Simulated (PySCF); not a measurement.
Unrelated species, one level of theory. Theory: PySCF 2.14.0, density-fitted response routines, TDDFT CAM-B3LYP/def2-SVPD, vertical, gas phase, core orbitals frozen in the response. Geometries: GFN2-xTB; one conformer of each isolated species. Triplets are in the Tamm–Dancoff approximation.

Question: Rank by computed lowest triplet energy, highest first.
A. `O[C@H](C(Cl)Cl)C`
B. `F[SiH](F)/C=C/CN[SiH3]`
C. `CC(=O)c1cnn([SiH3])n1`
D. `[SiH2]([Si@H](CCl)Cl)CCl`
E. `Fc1ccc(Cl)cc1`

Answer: A (6.44 eV), D (5.87 eV), B (4.31 eV), E (4.02 eV), C (3.58 eV).

```json
{"SMILES": "C[C@H](O)C(Cl)Cl", "T1 (eV)": "6.44", "LUMO (eV)": "0.79", "HOMO (eV)": "-9.89", "gap (eV)": "10.68", "f (S1)": "0.004", "S1 mainly": "H→L (65%)"}
{"SMILES": "ClC[SiH2][Si@@H](Cl)CCl", "T1 (eV)": "5.87", "LUMO (eV)": "0.14", "HOMO (eV)": "-9.51", "gap (eV)": "9.65", "f (S1)": "0.020", "S1 mainly": "H→L (73%)"}
{"SMILES": "F[SiH](F)/C=C/CN[SiH3]", "T1 (eV)": "4.31", "LUMO (eV)": "0.24", "HOMO (eV)": "-8.62", "gap (eV)": "8.87", "f (S1)": "0.003", "S1 mainly": "H→L (94%)"}
{"SMILES": "Fc1ccc(Cl)cc1", "T1 (eV)": "4.02", "LUMO (eV)": "0.14", "HOMO (eV)": "-8.42", "gap (eV)": "8.56", "f (S1)": "0.018", "S1 mainly": "H→L (78%)"}
{"SMILES": "CC(=O)c1cnn([SiH3])n1", "T1 (eV)": "3.58", "LUMO (eV)": "-0.50", "HOMO (eV)": "-9.11", "gap (eV)": "8.61", "f (S1)": "0.000", "S1 mainly": "H→L (89%)"}
```

H and L stand for HOMO and LUMO.

- `C[C@H](O)C(Cl)Cl`: Löwdin shares by element: HOMO oxygen 40%, chlorine 28%, carbon 11% or more (atoms not listed hold the other 21%); LUMO chlorine 68%, carbon 21% or more.
- `ClC[SiH2][Si@@H](Cl)CCl`: Löwdin shares by element: HOMO chlorine 52% or more, carbon 19% or more, silicon 13% or more (atoms not listed hold the other 16%); LUMO silicon 44%, chlorine 18% or more, hydrogen 6% or more (atoms not listed hold the other 32%).
- `F[SiH](F)/C=C/CN[SiH3]`: Löwdin shares by element: HOMO nitrogen 54%, silicon 11% or more, carbon 8% or more, hydrogen 7% or more (atoms not listed hold the other 20%); LUMO carbon 62%, silicon 15% or more (atoms not listed hold the other 23%).
- `Fc1ccc(Cl)cc1`: Löwdin shares by element: HOMO carbon 36% or more, chlorine 22%, fluorine 8% (atoms not listed hold the other 33%); LUMO carbon 73% or more (atoms not listed hold the other 27%).
- `CC(=O)c1cnn([SiH3])n1`: Löwdin shares by element: HOMO oxygen 63%, carbon 31% or more; LUMO carbon 33% or more, oxygen 22%, nitrogen 20% or more (atoms not listed hold the other 25%).

Cost: 5 timed runs behind this (TDDFT CAM-B3LYP/def2-SVPD; inputs of 12 to 17 atoms) needed 36 s to 2.9 min of wall time each (median 74 s), on one thread of Arm Neoverse V1 or Intel Xeon at 2.5 GHz (where recorded). Some hosts were shared with other jobs.
